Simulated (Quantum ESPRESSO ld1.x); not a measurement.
All-electron atom: the neptunium ion Np83+ in [Ne]. All-electron calculation, Dirac Kohn-Sham, LDA (Slater exchange, Perdew-Zunger correlation), spin-unpolarised, spherical densities, point nucleus. Program: ld1.x of Quantum ESPRESSO 7.5.

Normalised radial functions P(r) = r R(r) (large component), r in bohr:

| r | 1s1/2 | 2p1/2 | 2p3/2 |
|---|---|---|---|
| 0.000714 | 2.3459 | 0.1570 | 0.0124 |
| 0.0008583 | 2.6496 | 0.1840 | 0.0174 |
| 0.00104 | 2.9999 | 0.2179 | 0.0248 |
| 0.00125 | 3.3678 | 0.2572 | 0.0347 |
| 0.001515 | 3.7839 | 0.3072 | 0.0491 |
| 0.001821 | 4.2103 | 0.3657 | 0.0685 |
| 0.002188 | 4.6582 | 0.4373 | 0.0952 |
| 0.002652 | 5.1385 | 0.5292 | 0.1337 |
| 0.003187 | 5.5976 | 0.6379 | 0.1844 |
| 0.003831 | 6.0371 | 0.7712 | 0.2532 |
| 0.004642 | 6.4493 | 0.9423 | 0.3501 |
| 0.00558 | 6.7697 | 1.1426 | 0.4742 |
| 0.006707 | 6.9832 | 1.3843 | 0.6367 |
| 0.008127 | 7.0533 | 1.6855 | 0.8566 |
| 0.009768 | 6.9394 | 2.0235 | 1.1239 |
| 0.01184 | 6.6038 | 2.4252 | 1.4686 |
| 0.01423 | 6.0652 | 2.8475 | 1.8634 |
| 0.0171 | 5.3292 | 3.2861 | 2.3141 |
| 0.02072 | 4.3989 | 3.7256 | 2.8223 |
| 0.02491 | 3.4279 | 4.0808 | 3.3075 |
| 0.02994 | 2.4727 | 4.3128 | 3.7349 |
| 0.03628 | 1.5926 | 4.3581 | 4.0436 |
| 0.0436 | 0.9319 | 4.1645 | 4.1320 |
| 0.05241 | 0.4766 | 3.7246 | 3.9607 |
| 0.06351 | 0.1992 | 3.0427 | 3.4915 |
| 0.07634 | 0.0707 | 2.2691 | 2.8156 |
| 0.0925 | 0.0187 | 1.4727 | 1.9973 |
| 0.1112 | 0.0039 | 0.8407 | 1.2529 |
| 0.1336 | 0.0006 | 0.4037 | 0.6685 |
| 0.1619 | 0.0001 | 0.1502 | 0.2819 |
| 0.1946 | 0.0000 | 0.0450 | 0.0969 |

1s1/2: eigenvalue -127634 eV, 0 radial nodes, <r> = 0.0134 bohr, 90 % of the charge inside 0.0249 bohr. 2p1/2: eigenvalue -29880 eV, 0 radial nodes, <r> = 0.0442 bohr, 90 % of the charge inside 0.0748 bohr. 2p3/2: eigenvalue -25704 eV, 0 radial nodes, <r> = 0.0542 bohr, 90 % of the charge inside 0.0878 bohr.

The calculation behind this took 0.59 s (wall time) on one thread (processor not recorded).
